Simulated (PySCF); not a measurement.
Compound: C5H9NO.
SMILES: `CN(C)/C=C/C=O`

Computed with PySCF at PBE0/def2-SVPD, non-relativistic, on one gas-phase PBE0-D3(BJ)/def2-SVP geometry that isn't relaxed in the solvent. The solvent is an IEF-PCM continuum (Bondi radii, 1.10 Å for H, scaled by 1.2), and excitations are vertical TDDFT with non-equilibrium linear response and a frozen core. Only the electrostatic response of the medium enters.

Gas-phase singlets (H = HOMO, L = LUMO):

```json
{"state": "S1", "E (eV)": "3.911", "λ (nm)": "317", "f": "0.000", "leading configurations": "H-1→L 97%"}
{"state": "S2", "E (eV)": "4.805", "λ (nm)": "258", "f": "0.479", "leading configurations": "H→L 97%"}
{"state": "S3", "E (eV)": "5.502", "λ (nm)": "225", "f": "0.028", "leading configurations": "H→L+1 98%"}
{"state": "S4", "E (eV)": "6.153", "λ (nm)": "201", "f": "0.005", "leading configurations": "H→L+2 95%"}
{"state": "S5", "E (eV)": "6.365", "λ (nm)": "195", "f": "0.011", "leading configurations": "H-1→L+1 97%"}
```

Task: What are the lowest 5 singlets in chloroform (ε = 4.711)?

Result: 
```
state  E (eV)  λ (nm)      f  leading configurations  change by rank (eV)
   S1   4.129     300  0.003               H-1→L 96%               +0.218
   S2   4.540     273  0.587                 H→L 97%               -0.265
   S3   5.809     213  0.038               H→L+1 98%               +0.307
   S4   6.342     195  0.006               H→L+2 96%               +0.189
   S5   6.736     184  0.001               H→L+3 96%               +0.371
```

Task: What are the lowest 5 singlets in acetone (ε = 20.49)?

Result: 
```
state  E (eV)  λ (nm)      f  leading configurations  change by rank (eV)
   S1   4.200     295  0.004               H-1→L 96%               +0.289
   S2   4.538     273  0.580                 H→L 97%               -0.267
   S3   5.888     211  0.037               H→L+1 98%               +0.386
   S4   6.394     194  0.005               H→L+2 92%               +0.241
   S5   6.696     185  0.004               H→L+3 93%               +0.331
```

Task: The ground-state energy changes by -0.389 eV from gas to acetone. By how much does the total energy of gas-phase S1 change?

Result: E(S1) = E(S0) + excitation energy, so it changes by -0.389 + 0.289 = -0.100 eV: it is lowered less than the ground state, which is what a blue shift means. This is the vertical state, with the slow part of the continuum still set for S0.

Task: How do the frontier levels move from gas to acetone?

Result: 
```json
{"orbital": "LUMO+2", "gas (eV)": "1.06", "solvent (eV)": "1.35", "change (eV)": "+0.29"}
{"orbital": "LUMO+1", "gas (eV)": "0.33", "solvent (eV)": "0.81", "change (eV)": "+0.48"}
{"orbital": "LUMO", "gas (eV)": "-0.93", "solvent (eV)": "-1.07", "change (eV)": "-0.14"}
{"orbital": "HOMO", "gas (eV)": "-6.19", "solvent (eV)": "-6.17", "change (eV)": "+0.02"}
{"orbital": "HOMO-1", "gas (eV)": "-6.74", "solvent (eV)": "-7.18", "change (eV)": "-0.44"}
{"orbital": "HOMO-2", "gas (eV)": "-9.23", "solvent (eV)": "-9.10", "change (eV)": "+0.13"}
{"orbital": "HOMO-3", "gas (eV)": "-10.50", "solvent (eV)": "-10.49", "change (eV)": "+0.01"}
```

The HOMO–LUMO gap goes from 5.26 to 5.11 eV. Rows go by rank; for LUMO+1 and LUMO+2 the atom shares or the degeneracy differ between the runs, so the row needn't follow one orbital.

Shape of the structure used: `[CH3:1][N:2]([CH3:3])/[CH:4]=[CH:5]/[CH:6]=[O:7]`: C1–N2–C4–C5 -2°, C4–C5–C6–O7 0°.

Timing: 3 timed runs behind this (TDDFT PBE0/def2-SVPD; inputs of 16 atoms) needed 74 s to 1.8 min of wall time each, on one thread (processor not recorded).
